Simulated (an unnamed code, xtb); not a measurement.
One start, two levels: C2H7Si (intended: SMILES C[SiH]C), positions of C1 and Si2 exchanged.

```xyz
10

C      0.9015     0.0295    -0.0503
Si    -0.0622    -0.9930     1.2367
C     -0.2539     1.1765    -1.0290
H     -0.9604    -1.4203     0.7921
H      0.5417    -1.8132     1.6116
H     -0.3673    -0.3914     2.0885
H      1.6903    -0.8230    -0.9443
H     -0.8315     0.6123    -1.7613
H      0.3010     1.9395    -1.5695
H     -0.9590     1.6834    -0.3743
```
Charge 0, spin multiplicity 2.

With GFN2-xTB as run in xtb the first stationary point (minimum) lies 358.0 kcal/mol below the start; it settles into the isomer that the exchange sets up (relative to the intended structure: lost C1–H4, C1–H5, C1–H6, Si2–C3 …; formed C1–C3, C1–H7, Si2–H4, Si2–H5 …), SMILES C[CH][SiH3]; point group C1.

What does B3LYP (VWN5)/def2-TZVP, unrestricted as run in the unnamed code give from the same start?

The same connectivity: the first stationary point (very flat minimum (lowest mode 18 cm⁻¹; its symmetry is not resolved)) lies 250.2 kcal/mol below the start; it settles into the same isomer (relative to the intended structure: lost C1–H4, C1–H5, C1–H6, Si2–C3 …; formed C1–C3, C1–H7, Si2–H4, Si2–H5 …), SMILES C[CH][SiH3]; point group C1.
Bonds (Å): C1–Si2 1.845, C1–C3 1.493, C1–H7 1.087, Si2–H4 1.489, Si2–H5 1.483, Si2–H6 1.488, C3–H8 1.098, C3–H9 1.097, C3–H10 1.092; angles (°): Si2–C1–C3 125.1, Si2–C1–H7 119.3, C3–C1–H7 115.7, C1–Si2–H4 111.5, C1–Si2–H5 110.3, C1–Si2–H6 110.9, H4–Si2–H5 108.5, H4–Si2–H6 106.5, H5–Si2–H6 109.1, C1–C3–H8 111.2, C1–C3–H9 111.3, C1–C3–H10 113.0, H8–C3–H9 105.8, H8–C3–H10 107.5 (the first ones only). GFN2-xTB: This xTB method has no spin polarisation; the multiplicity only sets the occupations.
B3LYP (VWN5): Another start of this set ends 16.8 kcal/mol lower at this level (the intended structure, SMILES C[SiH]C; Cs).
B3LYP (VWN5): <S²> = 0.75. Bonds are judged by distance (1.2 times the sum of covalent radii, 1.32 for bridging hydrogen, 1.5 where pieces are held stiffly; atoms across a flat four-ring of two O, N, S or halogen bridges, and doubly bridged s-block atoms, are not joined).
